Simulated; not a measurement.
Reactions of C₂H₄F₂Si₂ (`F[SiH](F)C#C[SiH3]`).

Computed with an electronic-structure code on PBE0-D4/def2-TZVP structures; ΔE is electronic, products minus reactants. CCSD(T)/CBS is the MP2 limit (def2-TZVPP, def2-QZVPP) plus CCSD(T) − MP2 in def2-TZVPP, frozen cores. This one scheme is used for every species. Functionals use def2-TZVPP. For Ge outer-core shells are correlated without core-valence functions, which leaves a few kJ/mol of doubt a bond. Scalar relativity is left out up to krypton. One conformer a species, not always the lowest.

| reaction | B2PLYP (kcal/mol) | CCSD/CBS(def2) (kcal/mol) | PBE0-D4 (kcal/mol) |
| --- | --- | --- | --- |
| `F[SiH](F)C#C[SiH3]` → `FC#C[SiH3]` + `F[SiH]` | 124.7 | 127.7 | 123.3 |
| `F[SiH](F)C#C[SiH3]` + `[NH2][AlH][OH]` → `[OH][AlH][NH][SiH3]` + `C#C[SiH](F)F` | -3.6 | -4.4 | -3.2 |
| `F[SiH](F)C#C[SiH3]` → `C#C[SiH](F)F` + `[SiH2]` | 64.4 | 63.7 | 67.5 |
| `F[SiH](F)C#C[SiH3]` → `F[Si]F` + `C#C[SiH3]` | 42.1 | 43.9 | 45.1 |
| `F[SiH](F)C#C[SiH3]` + `CN[SiH2]O` → `CN([SiH2]O)[SiH](F)F` + `C#C[SiH3]` | -9.4 | -11.1 | -9.9 |
| `F[SiH](F)C#C[SiH3]` + HCl → `F[SiH](F)Cl` + `C#C[SiH3]` | -15.1 | -15.4 | -15.3 |
| `F[SiH](F)C#C[SiH3]` + `[NH2][GeH3]` → `F[SiH](F)[NH][GeH3]` + `C#C[SiH3]` | -11.2 | -12.6 | -11.1 |
| `F[SiH](F)C#C[SiH3]` + H–F → `FC#C[SiH3]` + `F[SiH2]F` | 39.9 | 43.2 | 38.7 |
| `F[SiH](F)C#C[SiH3]` + `O[SiH2]O` → `O[SiH2]O[SiH](F)F` + `C#C[SiH3]` | -23.4 | -24.6 | -22.0 |
| `F[SiH](F)C#C[SiH3]` + `C[CH2][GeH3]` → `C[CH2][GeH2][SiH3]` + `C#C[SiH](F)F` | 5.6 | 4.3 | 2.8 |

Give the CCSD(T)/CBS values in the same order. (Best estimate.)

The calculation gave: 127.9, -4.2, 64.8, 44.0, -11.1, -15.2, -12.2, 43.5, -23.8, 4.1 kcal/mol.

Largest T1 diagnostic: 0.015, for `F[SiH]`.

Wall-clock times of runs on species here (2 to 14 atoms): PBE0-D4/def2-TZVPP single point (21 runs), 0.15 to 3.4 s each on 2 to 4 threads, plus one NVIDIA H100 GPU for 2 of the runs; PBE0-D4/def2-TZVP vibrational analysis (17 runs), 0.9 s to 2.4 min each on 2 to 4 threads. They ran on various AMD EPYC, Arm Neoverse and Intel Xeon processors (where recorded). Some hosts and some GPUs were shared, so the times are rough. The program was a development build.
